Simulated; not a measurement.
`[SiH3]C[CH2][GaH2]` + HI → `[GaH2][I]` + `CC[SiH3]` at 600 K and 1 bar (ligand exchange at a Ga–C bond).

Computed with an electronic-structure code on PBE0-D4/def2-TZVP structures; ΔE is electronic, products minus reactants. CCSD(T)/CBS adds triple-zeta CCSD(T) − MP2 to the extrapolated MP2 energy (def2 sets, frozen cores). def2 core potentials past Kr. For Ga, I outer-core shells are correlated without core-valence functions, which leaves a few kJ/mol of doubt a bond. Scalar relativity is left out up to krypton. One conformer a species, not always the lowest.

```json
{"species": "`[SiH3]C[CH2][GaH2]`", "CCSD(T)/CBS energy (Eh)": "-2294.51635", "H − E (kJ/mol)": "313.6", "S (J/(mol·K))": "456.5"}
{"species": "HI", "CCSD(T)/CBS energy (Eh)": "-298.03592", "H − E (kJ/mol)": "31.6", "S (J/(mol·K))": "227.0"}
{"species": "`[GaH2][I]`", "CCSD(T)/CBS energy (Eh)": "-2222.61527", "H − E (kJ/mol)": "67.0", "S (J/(mol·K))": "325.9"}
{"species": "`CC[SiH3]`", "CCSD(T)/CBS energy (Eh)": "-369.99568", "H − E (kJ/mol)": "287.7", "S (J/(mol·K))": "377.1"}
```

H − E and S are ideal-gas, rigid-rotor, harmonic terms from PBE0-D4/def2-TZVP, for one conformer and one mirror image of each species. 1 Eh = 2625.50 kJ/mol, R = 8.31446 J/(mol·K).

By hand: ΔE, ΔH, ΔS and ΔG.

ΔE = (-2222.61527) + (-369.99568) − (-2294.51635) − (-298.03592) = -0.05868 Eh = -154.1 kJ/mol. Δ(H − E) = 67.0 + 287.7 − 313.6 − 31.6 = 9.5, so ΔH = -144.6 kJ/mol. ΔS = 325.9 + 377.1 − 456.5 − 227.0 = 19.5 J/(mol·K). ΔG = -144.6 − 600 × (19.5)/1000 = -156.3 kJ/mol.

By hand: the equilibrium constant, and the temperature at which ΔG would vanish if ΔH and ΔS stayed fixed.

log₁₀ K = −ΔG/(RT ln 10) = 13.6. ΔH and −TΔS have one sign here, so there is no such temperature.

ΔH outweighs TΔS. A doubt of 5 kJ/mol in ΔE shifts log₁₀ K by 0.4 here. Other conformers and mirror images would add mixing entropy, several J/(mol·K) or more a flexible species. These are equilibria of isolated gas molecules and say nothing of rates. Largest T1 diagnostic: 0.012 (customary marks: 0.02 for closed shells, 0.045 for open ones).

Wall times of runs on species here (2 to 13 atoms): PBE0-D4/def2-TZVP relaxation (4 runs), 2 to 65 s each; PBE0-D4/def2-TZVP vibrational analysis (4 runs), 3.6 s to 3.8 min each. They ran on 2 to 4 threads of Arm Neoverse V1 (where recorded). Some hosts were shared, so the times are rough. The program was a development build.
